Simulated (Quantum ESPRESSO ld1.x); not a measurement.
ld1.x (Quantum ESPRESSO 7.5) input

```
 &input
    atom='Pa',
    iswitch=1,
    rel=1,
    lsd=1,
    dft='SLA-VWN',
    config='[Ar]',
    verbosity='high',
    prefix='ld1',
    max_out_wfc=37,
    file_charge='ld1.rho',
 /
```

Command: `OMP_NUM_THREADS=1 ld1.x < ld1.in > ld1.out`

Standard output:

```
     Program LD1 v.7.5 starts

     --------------------------- All-electron run ----------------------------

     scalar relativistic calculation

     atomic number is 91.00
     dft =SLA-VWN   lsd =1 sic =0 latt =0  beta=0.20 tr2=1.0E-14
     Exchange-correlation= SLA-VWN
                           (   1   2   0   0   0   0   0)
     mesh =2141 r(mesh) = 100.39782 a.u. xmin = -8.00 dx = 0.00800
     1 Ry =  13.60569312 eV, c = 137.03599908

     n l     nl                  e(Ry)          e(Ha)          e(eV)
     1 0     1S 1( 1.00)   -8764.209552805   -4382.104776402-119243.1456411
     2 0     2S 1( 1.00)   -1995.212156047    -997.606078023 -27146.2443104
     2 1     2P 1( 3.00)   -1739.532929678    -869.766464839 -23667.5512185
     3 0     3S 1( 1.00)    -782.992007604    -391.496003802 -10653.1489732
     3 1     3P 1( 3.00)    -709.631252523    -354.815626262  -9655.0250523
     1 0     1S 2( 1.00)   -8764.209552805   -4382.104776402-119243.1456411
     2 0     2S 2( 1.00)   -1995.212156047    -997.606078023 -27146.2443104
     2 1     2P 2( 3.00)   -1739.532929678    -869.766464839 -23667.5512185
     3 0     3S 2( 1.00)    -782.992007604    -391.496003802 -10653.1489732
     3 1     3P 2( 3.00)    -709.631252523    -354.815626262  -9655.0250523

     final scf error:  7.1E-16 reached in  20 iterations

     Etot =  -41486.886918 Ry,  -20743.443459 Ha, -564457.852039 eV
     Total magnetization:    0.00 Bohr mag.

     Ekin =   50545.818649 Ry,   25272.909325 Ha,  687710.897194 eV
     Encl =  -95446.887046 Ry,  -47723.443523 Ha,-1298621.054698 eV
     Eh   =    3851.523623 Ry,    1925.761812 Ha,   52402.648475 eV
     Exc  =    -437.342145 Ry,    -218.671072 Ha,   -5950.343011 eV

     normalization and overlap integrals

     s(1S/1S) =  1.000000  <r> =   0.0139  <r2> =    0.0003  r(max) =   0.0083
     s(1S/2S) = -0.053043
     s(1S/3S) = -0.024550
     s(2S/2S) =  1.000000  <r> =   0.0578  <r2> =    0.0040  r(max) =   0.0491
     s(2S/3S) = -0.016226
     s(2P/2P) =  1.000000  <r> =   0.0536  <r2> =    0.0035  r(max) =   0.0418
     s(2P/3P) = -0.012372
     s(3S/3S) =  1.000000  <r> =   0.1419  <r2> =    0.0230  r(max) =   0.1344
     s(3P/3P) =  1.000000  <r> =   0.1433  <r2> =    0.0238  r(max) =   0.1344
     s(1S/1S) =  1.000000  <r> =   0.0139  <r2> =    0.0003  r(max) =   0.0083
     s(1S/2S) = -0.053043
     s(1S/3S) = -0.024550
     s(2S/2S) =  1.000000  <r> =   0.0578  <r2> =    0.0040  r(max) =   0.0491
     s(2S/3S) = -0.016226
     s(2P/2P) =  1.000000  <r> =   0.0536  <r2> =    0.0035  r(max) =   0.0418
     s(2P/3P) = -0.012372
     s(3S/3S) =  1.000000  <r> =   0.1419  <r2> =    0.0230  r(max) =   0.1344
     s(3P/3P) =  1.000000  <r> =   0.1433  <r2> =    0.0238  r(max) =   0.1344

     ------------------------ End of All-electron run ------------------------
```

Run on one thread of a shared host, so times are rough (Intel(R) Xeon(R) Processor @ 2.60GHz): 0.59 s of CPU time, 0.61 s wall, 20 iterations on 2141 mesh points.
